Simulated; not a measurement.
C6H7Cl3HfSe⁺, that is Hf(C5H4SeMe)Cl3 with one electron fewer. Total charge 1; doublet. Geometry r2SCAN-D4/def2-SVP, that of the neutral singlet; atoms count from 1.

```
atom    x (Å)    y (Å)    z (Å)
 Hf1   1.5238  -0.1317  -0.8632
  C2  -0.8753  -0.1999  -0.2007
 Se3  -1.4158  -1.8565   0.5444
  C4  -1.0830  -1.4507   2.4186
  C5  -0.8424   0.0642  -1.6035
  C6  -0.2710   1.3533  -1.7937
  C7   0.0621   1.8811  -0.5216
  C8  -0.3033   0.9241   0.4673
  H9  -1.3809  -2.3495   2.9765
 H10  -1.7002  -0.5999   2.7404
 H11  -0.0124  -1.2574   2.5769
 H12  -1.1895  -0.6086  -2.3880
 H13  -0.0931   1.8376  -2.7552
 H14   0.5408   2.8428  -0.3323
 H15  -0.1579   1.0305   1.5416
Cl16   3.1671   1.3074  -1.7771
Cl17   1.5981  -2.0324  -2.2767
Cl18   2.4328  -0.7545   1.2464
```

In the def2 sets Hf takes a core potential; there is no spin–orbit coupling. Single mean-field runs in def2-TZVP are fitted with def2-universal-jkfit.

**Question.** Estimate the Mulliken populations from the PBE0/def2-TZVP orbitals of the program.

**Answer.** 
```
atom  charge (e)  spin (α − β)  d electrons
 Hf1        0.94          0.02         1.94
  C2       -0.06          0.06            –
 Se3        0.50          0.66            –
  C4       -0.45         -0.03            –
  C5       -0.18          0.02            –
  C6       -0.10          0.08            –
  C7       -0.09          0.10            –
  C8       -0.21          0.00            –
  H9        0.21          0.00            –
 H10        0.20          0.02            –
 H11        0.21          0.02            –
 H12        0.22          0.00            –
 H13        0.21          0.00            –
 H14        0.22         -0.01            –
 H15        0.22          0.00            –
Cl16       -0.25          0.04            –
Cl17       -0.28          0.01            –
Cl18       -0.30          0.01            –
```
Mulliken values depend strongly on the basis.

**Question.** Where does the spin sit?

**Answer.** Summed by element: Hf 0.02, C 0.24, Se 0.66, H 0.02, Cl 0.06, of 1 unpaired in all. Largest on single atoms: Se3 0.66, C7 0.10, C6 0.08.

**Question.** And the Mayer bond orders between heavy atoms (over 0.3)?

**Answer.** Hf1–Cl16 1.20 (2.37 Å); Hf1–Cl17 1.19 (2.37 Å); Hf1–Cl18 1.13 (2.38 Å); C2–Se3 1.26 (1.90 Å); C2–C5 1.13 (1.43 Å); C2–C8 1.11 (1.43 Å); Se3–C4 1.02 (1.95 Å); C5–C6 1.32 (1.42 Å); C6–C7 1.17 (1.42 Å); C7–C8 1.32 (1.42 Å).
